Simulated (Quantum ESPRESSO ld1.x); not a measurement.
Results of a calculation; reference values are marked as such.
The mendelevium ion Md42+, configuration [Kr] 4d10 4f13 (the NIST ground configuration). Level of theory: Dirac Kohn-Sham, relativistic LDA (MacDonald-Vosko exchange, VWN5 correlation), spin-unpolarised, spherical densities, point nucleus; open shells fill j = l - 1/2 first (ld1.x of Quantum ESPRESSO 7.5).

Normalised radial functions P(r) = r R(r) (large component), r in bohr:

```
   r/bohr * 4p1/2 (the largest magnitude, 2.17, reaches the edge; | marks zero)
 0.001475                             | *
 0.001875                             | *
 0.002384                             | *
  0.00303                             |  *
 0.003852                             |   *
 0.004897                             |    *
 0.006225                             |     *
 0.007914                             |      *
  0.01014                             |        *
  0.01289                             |         *
  0.01639                             |           *
  0.02083                             |           *
  0.02649                             |          *
  0.03367                             |       *
   0.0428                             | *
  0.05441                       *     |
  0.06973               *             |
  0.08864            *                |
   0.1127                 *           |
   0.1433                             |*
   0.1821                             |                *
   0.2315                             |                          *
   0.2943                             |                         *
   0.3741                             |                *
   0.4794                             |       *
   0.6095                             | *
   0.7748                             *
    0.985                             *
```

4p1/2: eigenvalue -3221.7 eV, 2 radial nodes at r = 0.0454, 0.142 bohr, <r> = 0.267 bohr, 90 % of the charge inside 0.387 bohr.

Time and hardware: the calculation behind this took 0.74 s (wall time) on one thread of Intel Xeon at 2.6 GHz. The host was shared, so the time is rough.
